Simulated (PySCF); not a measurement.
One of the candidates below gave these computed data.

All candidates are C5H5F3.

* Rotational structure: rotational constants A, B, C: 2.562, 2.162, 1.375 GHz [GFN2-xTB]
* Triplet: lowest triplet excitation (Tamm–Dancoff): 4.14 eV [TDA CAM-B3LYP/def2-SVPD]
* UV, first state: lowest singlet excitation: 6.62 eV (187 nm, f = 0.264) [TDDFT CAM-B3LYP/def2-SVPD]
* Dipole: 3.65 D [CAM-B3LYP/def2-SVPD]
* Polarisability: 59.6 au [CAM-B3LYP/def2-SVPD]

Electronic properties: PySCF, gas phase, density fitting. Levels stand in brackets. Isolated species at its GFN2-xTB geometry (one conformer only).

Question: Which candidate is it?
A. `C=C1[C@@H](F)[C@@H](F)[C@H]1F`
B. `C=C1C[C@H]1C(F)(F)F`
C. `FC(F)=C(F)C1CC1`
D. `F/C=C(F)\C=C\CF`
E. `CC#CCC(F)(F)F`

Answer: A. It is `C=C1[C@@H](F)[C@@H](F)[C@H]1F`. Numbering: `[CH2:1]=[C:2]1[C@@H:3]([F:4])[C@@H:5]([F:6])[C@H:7]1[F:8]`. Its formula, C5H5F3, gives 2 degrees of unsaturation: 1 ring and 1 π bond in the structure found. The optimised geometry has point group Cs and is an asymmetric top.

The others, at the same levels:
- `F/C=C(F)\C=C\CF` fails: its computed lowest singlet excitation is 5.67 eV (219 nm, f = 0.730) (against 6.62 eV), lowest triplet excitation (Tamm–Dancoff) is 3.09 eV (against 4.14 eV) and static isotropic polarisability is 69.2 au (against 59.6 au).
- `FC(F)=C(F)C1CC1` fails: its computed lowest singlet excitation is 6.32 eV (196 nm, f = 0.010) (against 6.62 eV), lowest triplet excitation (Tamm–Dancoff) is 4.37 eV (against 4.14 eV) and rotational constant A is 3.997 GHz (against 2.562 GHz).
- `CC#CCC(F)(F)F` fails: its computed lowest triplet excitation (Tamm–Dancoff) is 5.53 eV (against 4.14 eV), static isotropic polarisability is 61.8 au (against 59.6 au) and rotational constant A is 4.781 GHz (against 2.562 GHz).
- `C=C1C[C@H]1C(F)(F)F` fails: its computed lowest singlet excitation is 6.87 eV (180 nm, f = 0.000) (against 6.62 eV), lowest triplet excitation (Tamm–Dancoff) is 4.45 eV (against 4.14 eV) and rotational constant A is 3.601 GHz (against 2.562 GHz).

Each candidate is one conformer, not necessarily the lowest. Dipoles, sizes and rotational constants follow the conformer. The torsions of the flexible species, by atom-mapped SMILES:
- `[F:1]/[CH:2]=[C:3]([F:4])\[CH:5]=[CH:6]\[CH2:7][F:8]`: C2–C3–C5–C6 180°, C5–C6–C7–F8 0°
- `[F:1][C:2]([F:3])=[C:4]([F:5])[CH:6]1[CH2:7][CH2:8]1`: C2–C4–C6–C7 146°
- `[CH3:1][C:2]#[C:3][CH2:4][C:5]([F:6])([F:7])[F:8]`: C3–C4–C5–F6 180°
- `[CH2:1]=[C:2]1[CH2:3][C@H:4]1[C:5]([F:6])([F:7])[F:8]`: C3–C4–C5–F6 32°

Timing: 5 timed runs behind this (TDDFT CAM-B3LYP/def2-SVPD; inputs of 13 atoms) took 32 s to 1.7 min of wall time each (median 74 s), on one thread of Arm Neoverse N1 or Intel Xeon at 2.5 GHz (where recorded). Some hosts were shared with other jobs, which can slow a run.
